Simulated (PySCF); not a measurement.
Someone meant to run PySCF with PBE0/cc-pVDZ, IEF-PCM(water) on H5BN, charge +1, singlet, at a GFN2-xTB geometry.

Input for PySCF:
```python
from pyscf import gto, scf, dft, solvent

mol = gto.Mole()
mol.atom = '''
    B     0.881195    0.105744   -0.007312
    N    -0.614900   -0.077344   -0.009356
    H     1.551204   -0.830747    0.161838
    H     1.301542    1.182047   -0.147370
    H    -0.933094    0.072925    0.959358
    H    -0.913694   -1.022089   -0.279770
    H    -1.107630    0.610548   -0.592007
'''
mol.basis = 'cc-pvdz'
mol.charge = 1
mol.spin = 0
mol.verbose = 4
mol.build()

mf = dft.RKS(mol)
mf.xc = 'pbe0'
mf = mf.PCM()
mf.with_solvent.method = 'IEF-PCM'
mf.with_solvent.eps = 'water'
mf.kernel()
```

What the program printed (banner, timings and long lists left out):

```
DIIS = <class 'pyscf.scf.diis.CDIIS'>
diis_start_cycle = 1
diis_space = 8
diis_damp = 0
SCF conv_tol = 1e-09
SCF conv_tol_grad = None
SCF max_cycles = 50
direct_scf = True
direct_scf_tol = 1e-13
XC library pyscf.dft.libxc version 7.1.2
    S. Lehtola, C. Steigemann, M. J. T. Oliveira, and M. A. L. Marques,  SoftwareX 7, 1–5 (2018)
XC functionals = pbe0
    C. Adamo and V. Barone,  J. Chem. Phys. 110, 6158 (1999)
    M. Ernzerhof and G. E. Scuseria,  J. Chem. Phys. 110, 5029 (1999)
radial grids:
    Treutler-Ahlrichs [JCP 102, 346 (1995); DOI:10.1063/1.469408] (M4) radial grids

becke partition: Becke, JCP 88, 2547 (1988); DOI:10.1063/1.454033
pruning grids: <function nwchem_prune>
grids dens level: 3
symmetrized grids: False
atomic radii adjust function: <function treutler_atomic_radii_adjust>
small_rho_cutoff = 0
******** <class 'pyscf.solvent.pcm.PCM'> (In testing) ********

WARN: PCM is an experimental feature. It is still in testing.
Features and APIs may be changed in the future.

lebedev_order = 29 (302 grids per sphere)
eps = water
frozen = False
Set gradient conv threshold to 3.16228e-05
Initial guess from minao.
tot grids = 76992
Traceback (most recent call last):
  File "input.py", line 24, in <module>
  File "<string>", line 2, in kernel
  File "site-packages/pyscf/scf/hf.py", line 2099, in scf
  File "site-packages/pyscf/scf/hf.py", line 132, in kernel
  File "site-packages/pyscf/solvent/_attach_solvent.py", line 88, in get_veff
  File "site-packages/pyscf/solvent/ddcosmo.py", line 764, in kernel
  File "site-packages/pyscf/solvent/pcm.py", line 470, in _get_vind
  File "site-packages/pyscf/solvent/pcm.py", line 433, in build
TypeError: unsupported operand type(s) for -: 'str' and 'float'
```

Why isn't this the intended calculation, and what should change?

Eps was given the solvent's name. The program stops before any SCF cycle: `TypeError: unsupported operand type(s) for -: 'str' and 'float'`. Mend: 78.3553.
```diff
 mf.with_solvent.method = 'IEF-PCM'
-mf.with_solvent.eps = 'water'
+mf.with_solvent.eps = 78.3553
 mf.kernel()
```
The mended run converges to -82.34937 Eh.
